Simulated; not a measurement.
`[CH3][SnH]([OH])[Br]` → `[OH]`• + `[CH3][SnH][Br]`•  (homolysis of the O–Sn bond)

Computed with an electronic-structure code on PBE0-D4/def2-TZVP structures; ΔE is electronic, products minus reactants. CCSD(T)/CBS adds triple-zeta CCSD(T) − MP2 to the extrapolated MP2 energy (def2 sets, frozen cores). This one scheme is used for every species. Functionals use def2-TZVPP. No spin–orbit coupling; open shells (•) take unrestricted orbitals. Elements past krypton have def2 core potentials. For Br, Sn outer-core shells are correlated without core-valence functions, which leaves a few kJ/mol of doubt a bond. Scalar relativity is left out up to krypton. One conformer a species, not always the lowest.

`[CH3][SnH]([OH])[Br]`:

Z-matrix (Å, degrees):
```
C
Sn 1 2.115
H 1 1.089 2 110.0
H 1 1.089 2 108.2 3 119.9
H 1 1.090 2 109.4 3 -120.7
O 2 1.958 1 104.9 3 -176.9
Br 2 2.490 1 109.5 3 -62.9
H 2 1.707 1 119.6 3 59.4
H 6 0.960 2 113.8 1 166.7
```

`[OH]`•:

```xyz
2

O     0.295   -0.257   -0.289
H    -0.295    0.257    0.289
```

`[CH3][SnH][Br]`•:

Cartesian coordinates in Å:
```
C -0.035 -0.815 -0.601
Sn 0.065 1.245 0.025
Br 1.586 1.237 2.017
H -0.395 -1.397 0.248
H 0.958 -1.154 -0.889
H -0.722 -0.911 -1.441
H -1.456 1.795 0.642
```

```tsv
level	ΔE (kJ/mol)	difference from CCSD(T)/CBS
BHLYP-D4	361.7	-53.1
CAM-B3LYP-D4	389.8	-25.0
ωB97X-V	401.5	-13.3
BLYP	367.7	-47.1
LC-ωPBE	394.2	-20.6
MP2/def2-TZVPP	426.3	11.5
MP2/def2-QZVPP	438.6	23.8
SCS-MP2/def2-QZVPP	425.0	10.2
HF/CBS(def2)	258.5	-156.3
CCSD/CBS(def2)	402.6	-12.2
CCSD(T)/CBS	414.8	0
```

Largest T1 diagnostic among the species: 0.012.

From r2SCAN to r2SCAN0 (25 % exact exchange), in def2-TZVPP and without D4, ΔE moves by −12.7 kJ/mol: exact exchange takes away binding that semilocal exchange gives to molecules. In def2-TZVPP, CCSD(T) changes the Hartree–Fock value by +138.1 kJ/mol (the triples alone add +12.2 kJ/mol) and MP2 changes it by +169.8 kJ/mol; breaking electron pairs costs correlation energy, which Hartree–Fock lacks.

CCSD(T)/CBS has its own doubt, a few kJ/mol and more with outer-core shells, so smaller differences from it don't rank the levels.

Wall times of runs on species here (2 to 9 atoms): PBE0-D4/def2-TZVPP single point (3 runs), 0.41 to 6 s each on 2 to 4 threads; CCSD(T)/def2-QZVPP single point, 2.7 s on 2 threads; LC-wPBE/def2-TZVPP single point (2 runs), 0.4 to 5.5 s each on 2 threads; wB97X-V/def2-TZVPP single point (3 runs), 0.86 to 15 s each on 2 to 4 threads; MP2/def2-QZVPP single point (2 runs), 11 to 15 s each on 2 to 4 threads, plus one NVIDIA H100 GPU for one of the runs; PBE0-D4/def2-TZVP vibrational analysis (3 runs), 2.7 s to 2.8 min each on 2 to 4 threads. They ran on AMD EPYC 7R13 or Intel Xeon Platinum 8488C. The hosts and some GPUs were shared, so the times are rough. The program was a development build.
